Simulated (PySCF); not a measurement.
Method: TPSSh-D3(BJ)/def2-TZVP // BP86-D3(BJ)/def2-SVP (PySCF). All species are isolated molecules in the gas phase. One relaxed conformer stands for a flexible species; it need not be the lowest. 

Reference species: [Mo(NH2)5(CH3)] (neutral, multiplicity 1).

```json
{
 "charge on the central atom (Mulliken)": "1.45 e",
 "mean_distance_from_the_central_atom_to_its_bonded_neighbours": "2.034 Å"
}
```

Changed species: [Mo(NH2)6] (0 of 6 NH2 replaced by CH3; the reference has 1 of 6 NH2 replaced by CH3).

**Question.** Give the shifts of the charge on the central atom (Mulliken) and mean distance from the central atom to its bonded neighbours.

**Answer.** the charge on the central atom (Mulliken) rises by 0.12 e, to 1.57 e; the mean distance from the central atom to its bonded neighbours drops by 0.032 Å, to 2.002 Å.
